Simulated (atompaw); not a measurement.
Logarithmic derivatives: Cl, PAW (atompaw)

```
Element                 : Cl
Generator               : atompaw 4.2.0.5
Type                    : PAW
Functional              : PBEsol
Relativity              : scalar-relativistic
Frozen core             : [Ne]
Valence charge          : 7
Reference configuration : 3s2 3p4.5 (charge +0.5)
Partial waves           : 3s (bound): rc 1.15 bohr; 3s channel at -1.45 Ry: rc 1.15 bohr; 3p (bound): rc 1.35 bohr; 3p channel at 0.4 Ry: rc 1.30 bohr; 3d channel at 0.35 Ry: rc 1.35 bohr
Local potential         : vpsmatchnc scheme with l = 3 at 0 Ry, radius 0.95 bohr
Core correction         : smooth core density matched at 1.30 bohr
Augmentation charge     : sinc compensation charge, radius 0.95 bohr; PAW radius 1.35 bohr; waves and projectors: custom polynom gramschmidtortho
```

The phase is arctan(r·u′/u) with u = r·R(r), unwrapped; energies in Ry, scanned from -4 to 5 Ry. A pole is an energy at which the radial function vanishes at the test radius. The pseudo phase is shifted by a multiple of π to meet the all-electron one at the reference energy, and phase errors are pseudo minus all-electron; the curves can meet again beyond the range given. Levels narrower than the energy grid can be missing from the lists of poles.

```tsv
channel	radius (bohr)	reference energy (Ry)	poles, all-electron	poles, pseudo	unbroken range about the reference energy with phases within 0.05 rad	phase error 1 Ry above the reference energy (rad)
s	1.35	-1.92	none	none	the whole range	+0.000
p	1.35	-1.01	none	none	the whole range	+0.000
d	1.35	0.35	none	1.29	below 1.1	-2.834
```

Note: ghost state, extra bound levels that the all-electron valence spectrum of the same l lacks: s at -285.8 eV. A true bound ghost makes a file unfit for plane-wave use.

Phases in the p channel:

| E (Ry) | all-electron | pseudo |
| --- | --- | --- |
| -4.00 | 1.041 | 1.040 |
| -3.52 | 0.982 | 0.982 |
| -3.04 | 0.906 | 0.906 |
| -2.56 | 0.804 | 0.804 |
| -2.08 | 0.664 | 0.664 |
| -1.60 | 0.468 | 0.468 |
| -1.12 | 0.200 | 0.200 |
| -0.64 | -0.128 | -0.128 |
| -0.16 | -0.462 | -0.462 |
| 0.32 | -0.739 | -0.739 |
| 0.80 | -0.944 | -0.944 |
| 1.28 | -1.091 | -1.091 |
| 1.76 | -1.198 | -1.198 |
| 2.24 | -1.278 | -1.278 |
| 2.72 | -1.340 | -1.341 |
| 3.20 | -1.389 | -1.390 |
| 3.68 | -1.430 | -1.431 |
| 4.16 | -1.464 | -1.465 |
| 4.64 | -1.492 | -1.495 |

Cost: the atompaw run behind this took 0.62 s on one thread (processor not recorded).
